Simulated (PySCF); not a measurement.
One ligand changed at a time: L-Au-X. Isolated molecules, 0 K electronic values unless said otherwise. One relaxed conformer stands for each flexible species; it need not be the lowest. Multiplicities are imposed; where one is given, others were not computed.

All values below come from B3LYP-D3(BJ)/def2-TZVP // PBE-D3(BJ)/def2-SVP in PySCF. All candidates: neutral, multiplicity 1. B3LYP has the VWN-RPA correlation part, as in Gaussian. 

```json
{
  "HOMO": "-6.91 eV",
  "HOMO–LUMO gap": "5.38 eV",
  "LUMO": "-1.53 eV"
}
```

Problem. Say which member has these values.
(A) [Au(CO)(CN)]
(B) [Au(CNH)(OH)]
(C) [Au(CO)(H)]
(D) [Au(CNH)(H)]

Solution. D, [Au(CNH)(H)]. The others give [Au(CO)(CN)]: -8.69 eV, 5.39 eV, -3.30 eV; [Au(CO)(H)]: -7.67 eV, 5.17 eV, -2.50 eV; [Au(CNH)(OH)]: -6.70 eV, 5.21 eV, -1.48 eV
